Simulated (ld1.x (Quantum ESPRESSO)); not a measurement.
## Logarithmic derivatives: In (Z = 49), TM

| Quantity | Value |
| --- | --- |
| Element | In (Z = 49) |
| Generator | ld1.x (Quantum ESPRESSO) 7.5 |
| Type | norm-conserving Troullier–Martins (Kleinman–Bylander form) |
| Functional | LDA (PZ) |
| Relativity | scalar-relativistic |
| Frozen core | [Kr] |
| Valence charge | 13 |
| Reference configuration | 4d10 5s2 5p1 |
| Partial waves | 5p (bound): rc 2.85 bohr; 4d (bound): rc 1.80 bohr; 5s (bound): rc 1.70 bohr |
| Local potential | the s channel |
| Core correction | a·sin(br)/r model core inside 1.20 bohr |

The phase is arctan(r·u′/u) with u = r·R(r), unwrapped; energies in Ry, scanned from -3 to 5 Ry. A pole is an energy at which the radial function vanishes at the test radius. The pseudo phase is shifted by a multiple of π to meet the all-electron one at the reference energy, and phase errors are pseudo minus all-electron; the curves can meet again beyond the range given. Levels narrower than the energy grid can be missing from the lists of poles.

For each channel, where are the poles, and over which energies does the pseudopotential scatter like the atom?

| channel | radius (bohr) | reference energy (Ry) | poles, all-electron | poles, pseudo | unbroken range about the reference energy with phases within 0.05 rad | phase error 1 Ry above the reference energy (rad) |
| --- | --- | --- | --- | --- | --- | --- |
| s | 3.09 | -0.62 | 0.12 | 0.11, 3.64 | below 1.4 | -0.006 |
| p | 3.09 | -0.20 | 1.08 | 1.06 | below 2.7 | -0.003 |
| d | 3.09 | -1.38 | -1.34, 2.86 | -1.34, 3.30 | below 0.4 | +0.006 |

Phases in the d channel:

```csv
E (Ry),all-electron,pseudo
-3.00,1.383,1.383
-2.52,1.364,1.364
-2.04,1.334,1.334
-1.56,1.229,1.230
-1.08,-1.791,-1.789
-0.60,-1.877,-1.873
-0.12,-1.984,-1.973
0.36,-2.223,-2.180
0.84,-3.046,-2.820
1.32,-4.155,-3.979
1.80,-4.492,-4.412
2.28,-4.624,-4.569
2.76,-4.700,-4.652
3.24,-4.757,-4.706
3.72,-4.812,-4.749
4.20,-4.878,-4.789
4.68,-4.986,-4.832
```

Run time: the run behind this took 1.9 s of wall time on one thread (processor not recorded).
